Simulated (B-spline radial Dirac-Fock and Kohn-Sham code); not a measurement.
These are calculated numbers from a radial atomic solver; the model is ΔSCF Dirac-Fock with Breit, self-energy and vacuum polarisation, finite nucleus, configuration average. No correlation.

**Question.** Identify the element and charge state from the binding energies below (tabulated ground configuration; the least bound level is included).

| level | binding energy (eV) |
| --- | --- |
| 3p3/2 | 4490.7 |
| 4d5/2 | 823.4 |
| 5s | 391.3 |
| 5d5/2 | 150.8 |
| 6p1/2 | 72.93 |
| 6p3/2 | 61.80 |
| 5f | 46.40 |

**Answer.** Np⁴⁺: Z = 93 with 89 electrons, [Rn] 5f3.

**Question.** An atom or ion in its tabulated ground configuration has these computed binding energies (the last is its least bound level). Which is it?

| level | binding energy (eV) |
| --- | --- |
| K | 72030.1 |
| L1 | 16086.8 |
| L3 | 14294.9 |
| M1 | 6418.0 |
| M2,3 | 6019.8 |

**Answer.** Ta⁵⁸⁺: Z = 73 with 15 electrons, [Ne] 3s2 3p3. The hydrogen-like estimate √(E/Ry) = 72.8 for the K level lies 0.2 below Z (screening lowers it, relativity raises it); the outermost level, at 6019.8 eV, fixes the charge.

**Question.** An atom or ion in its tabulated ground configuration has these computed binding energies (the last is its least bound level). Which is it?

| level | binding energy (eV) |
| --- | --- |
| K | 187198.9 |
| L1 | 45257.6 |
| L2 | 44296.6 |
| M1 | 17855.9 |
| M2,3 | 15795.0 |

**Answer.** Mt⁹³⁺: Z = 109 with 16 electrons, [Ne] 3s2 3p4. The hydrogen-like estimate √(E/Ry) = 117.3 for the K level lies 8.3 above Z (screening lowers it, relativity raises it); the outermost level, at 15795.0 eV, fixes the charge.

**Question.** Identify the element and charge state from the binding energies below (tabulated ground configuration; the least bound level is included).

```tsv
level	binding energy (eV)
K	65371.5
L1	14363.2
L2	13887.4
M1	5669.4
M2,3	5313.0
```

**Answer.** Yb⁵⁴⁺: Z = 70 with 16 electrons, [Ne] 3s2 3p4. The hydrogen-like estimate √(E/Ry) = 69.3 for the K level lies 0.7 below Z (screening lowers it, relativity raises it); the outermost level, at 5313.0 eV, fixes the charge.
